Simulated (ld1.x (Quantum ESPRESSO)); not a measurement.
Building the TM potential for N (PBE, non-relativistic).

N (Z = 7), norm-conserving Troullier–Martins (Kleinman–Bylander form), made with ld1.x (Quantum ESPRESSO) 7.5 (PBE, non-relativistic). Core [He], reference 2s2 2p2 (charge +1). Waves: 2s (bound): rc 0.75 bohr; 2p (bound): rc 2.25 bohr; 3d channel at 0.1 Ry: rc 2.20 bohr. Local part: the d channel. Core correction: none.

Results:

* Cutoffs needed: 110 Ry and 230 Ry (the cutoffs (Ry, on a coarse ladder) from which the occupation-weighted sum of valence levels, in a spherical-Bessel basis at the reference potential, stays within 10 and 1 mRy of its value at 400 Ry)
* Ghost test: no extra level below or beside the all-electron valence levels (s, p, d, f tested) (spherical-Bessel basis up to 400 Ry, 20 bohr box)
* Largest excitation error: +1625 meV (all-electron minus pseudo) for 2s2 2p0, out of 7 test configurations

Generation and tests took about 1.4 s on one core of a shared server CPU.
